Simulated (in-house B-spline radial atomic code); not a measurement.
**Ionising Rn V (Rn4+) with different functionals**

Computed with an all-electron radial atomic-structure program (B-spline basis): four-component Dirac-Coulomb Hamiltonian, Fermi nucleus of rms radius 5.6915 fm, spin-restricted, spherical fractional occupations for the functionals. The ionisation energy is the difference of two self-consistent energies, [Xe] 4f14 5d10 6s2 6p2 → [Xe] 4f14 5d10 6s2 6p1, without Breit or QED terms; ε is the level of the shell that loses the electron (mean over j). The electron is taken from both j subshells in proportion to 2j + 1, so the result is a j average, not the step between ground levels.

Hybrids are left out here: with spherical fractional occupations of an open shell their exact exchange keeps a self-interaction that integer-occupation calculations don't have.

| method | rung | ΔSCF (eV) | -ε(6p) (eV) |
| --- | --- | --- | --- |
| LDA VWN5 | LDA | ? | ? |
| relativistic LDA | LDA | 50.72 | 45.42 |
| LDA PW92 | LDA | 50.77 | 45.46 |
| LDA exchange-only | LDA | 49.35 | 44.05 |
| PBE | GGA | ? | ? |
| PBEsol | GGA | 50.41 | 45.14 |
| BLYP | GGA | 50.34 | 45.02 |
| RPBE | GGA | 50.18 | 44.93 |
| PW91 | GGA | 50.45 | 45.17 |
| BP86 | GGA | 50.53 | 45.25 |
| AM05 | GGA | 50.39 | 45.12 |
| OLYP | GGA | 50.12 | 44.88 |

Problem. What does PBE give?

Solution. ΔSCF 50.33 eV, and -ε(6p) = 45.06 eV.

Problem. What does LDA VWN5 give?

Solution. ΔSCF 50.78 eV, and -ε(6p) = 45.46 eV.

Problem. How do they compare with the NIST value?

Solution. NIST lists 53 eV ± 1.9 (tabulated theory, ground level to ground level). Errors run from -3.55 to -2.12 eV; all lie within about twice that uncertainty, so the table can't rank the methods.

Timing: 12 timed runs behind this took 3.8 to 5.3 s of wall time each (median 3.9 s), on one thread (processor not recorded).
